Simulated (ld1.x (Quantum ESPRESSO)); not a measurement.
Pseudopotential generation for Md (Z = 101): TM, PBE, scalar-relativistic.

mendelevium (Md), norm-conserving Troullier–Martins (Kleinman–Bylander form), made with ld1.x (Quantum ESPRESSO) 7.5 (PBE, scalar-relativistic). Core [Xe] 4f14 5d10, reference 5f13 6s2 6p6 6d0 7s2 7p0. Waves: 6p (bound): rc 2.20 bohr; 6d (bound, empty): rc 3.70 bohr; 5f (bound): rc 1.35 bohr; 6s (bound): rc 1.20 bohr. Local part: the s channel. Core correction: none.

Occupied shells without a wave of their own: 7s. They enter only through the test configuration that unscreens the potential.

All-electron outer shells of the reference configuration (PBE, scalar-relativistic, ld1.x):

```json
{"shell": "5p", "level (eV)": "-292.17", "outermost node (bohr)": "0.35", "outermost maximum (bohr)": "0.60"}
{"shell": "5d", "level (eV)": "-141.50", "outermost node (bohr)": "0.37", "outermost maximum (bohr)": "0.67"}
{"shell": "6s", "level (eV)": "-62.01", "outermost node (bohr)": "0.65", "outermost maximum (bohr)": "1.12"}
{"shell": "6p", "level (eV)": "-25.26", "outermost node (bohr)": "0.75", "outermost maximum (bohr)": "1.38"}
{"shell": "5f", "level (eV)": "-5.39", "outermost node (bohr)": "0.36", "outermost maximum (bohr)": "0.81"}
{"shell": "7s", "level (eV)": "-4.09", "outermost node (bohr)": "1.47", "outermost maximum (bohr)": "3.15"}
{"shell": "7p", "level (eV)": "-0.81", "outermost node (bohr)": "1.97", "outermost maximum (bohr)": "5.07"}
{"shell": "6d", "level (eV)": "-0.37", "outermost node (bohr)": "0.89", "outermost maximum (bohr)": "2.48"}
```

(1) Estimate the cutoffs (Ry, on a coarse ladder) from which the occupation-weighted sum of valence levels, in a spherical-Bessel basis at the reference potential, stays within 10 and 1 mRy of its value at 400 Ry.

(2) Does the potential have ghost states?

(3) Tests: 5f13 6s2 6p6 6d0 7s1 7p0; 5f13 6s2 6p6 6d0 7s0 7p0; 5f12 6s2 6p6 6d0 7s0 7p0; 5f13 6s2 6p6 6d0.5 7s1.5 7p0; 5f13 6s2 6p5 6d0 7s2 7p0; 5f13 6s2 6p6 6d0 7s1 7p1; 5f12 6s2 6p6 6d1 7s1 7p0. Which has the largest error in its energy relative to the reference configuration, and how large is it?

Results:

(1) 160 Ry and 260 Ry.

(2) No extra level below or beside the all-electron valence levels (p, d, f, s tested).

(3) 5f12 6s2 6p6 6d0 7s0 7p0, with -246 meV (all-electron minus pseudo) on +47.55 eV.

The run behind this took 5.6 s of wall time on one thread (processor not recorded).
